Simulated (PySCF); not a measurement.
Cards and structures have been mixed up. Pair them.

Structures:
1. `O=S1(=O)OCCO1`
2. `CC[CH2][GeH2][N](C)C`
3. `FC1=CC=CN=C1`

Card P (geometry PBE0-D3(BJ)/def2-SVP):
* Rotational constants A, B, C: 2.627, 1.000, 0.838 GHz
* Static isotropic polarisability (PBE0/def2-SVPD): 104.2 au
* Point group: C1
* Lowest triplet excitation (Tamm–Dancoff) (TDA PBE0/def2-SVPD): 5.27 eV
* Dipole moment (PBE0/def2-SVPD): 0.47 D
* Vertical ionisation energy (ΔSCF PBE0/def2-SVPD): 7.84 eV

Card Q (geometry PBE0-D3(BJ)/def2-SVP):
* Rotational constants A, B, C: 4.239, 2.244, 2.138 GHz
* Static isotropic polarisability (PBE0/def2-SVPD): 54.7 au
* 13C chemical shifts (computed TMS as zero) by class (GIAO B3LYP/pcSseg-2): 71.5 (2 C) ppm
* Isotropic shieldings of nuclei other than C and H, by class (GIAO B3LYP/pcSseg-2): 82 (2 O), 135 (2 O), 105 (1 S) ppm
* Lowest singlet excitation (TDDFT PBE0/def2-SVPD): 7.46 eV (166 nm, f = 0.000)

Card R (geometry PBE0-D3(BJ)/def2-SVP):
- Rotational constants A, B, C: 5.869, 2.644, 1.823 GHz
- Static isotropic polarisability (wB97X-D/def2-SVPD): 62.3 au
- Dipole moment (wB97X-D/def2-SVPD): 2.08 D
- Point group: Cs
- Lowest triplet excitation (Tamm–Dancoff) (TDA wB97X-D/def2-SVPD): 4.33 eV
- HOMO energy (wB97X-D/def2-SVPD): -9.45 eV
- Isotropic shieldings of nuclei other than C and H, by class (GIAO B97-2/pcSseg-2): -102 (1 N), 307 (1 F) ppm

Each SMILES stands for a single optimised conformer of the isolated species, non-relativistic unless stated; the electronic structure was computed with PySCF and density fitting. NMR classes are plain means over equivalent atoms (diastereotopic ones count apart unless rotation or inversion swaps them), as if these changed places fast.

Which card belongs to which structure?

P = 2, Q = 1, R = 3. What ties each card to its structure:
- 1 (card Q), C2H4O4S, monoisotopic mass 124.0 u, 7 heavy atoms: 2 C in 1 class; an asymmetric top with C = 2.138 GHz, the highest such constant on the cards; polarisability 54.7 au for 64 electrons.
- 2 (card P), C5H15GeN, monoisotopic mass 163.0 u, 7 heavy atoms: point group C1; an asymmetric top with C = 0.838 GHz, the lowest such constant on the cards; polarisability 104.2 au for 84 electrons; dipole 0.47 D.
- 3 (card R), C5H4FN, monoisotopic mass 97.0 u, 7 heavy atoms: point group Cs; an asymmetric top with C = 1.823 GHz; polarisability 62.3 au for 50 electrons; dipole 2.08 D.

Wall time of the runs: B3LYP/pcSseg-2 NMR shielding (11 atoms), 43 s; B97-2/pcSseg-2 NMR shielding (11 atoms), 70 s; TDDFT PBE0/def2-SVPD (2 runs, 11 to 22 atoms), 93 s to 2.8 min each; PBE0-D3(BJ)/def2-SVP geometry optimisation (3 runs, 11 to 22 atoms), 37 s to 3.2 min each; TDDFT wB97X-D/def2-SVPD (11 atoms), 2.6 min. They ran on one thread of Intel Xeon Platinum 8259CL (where recorded). This isn't a like-for-like benchmark. Some hosts were shared, so the times are rough.
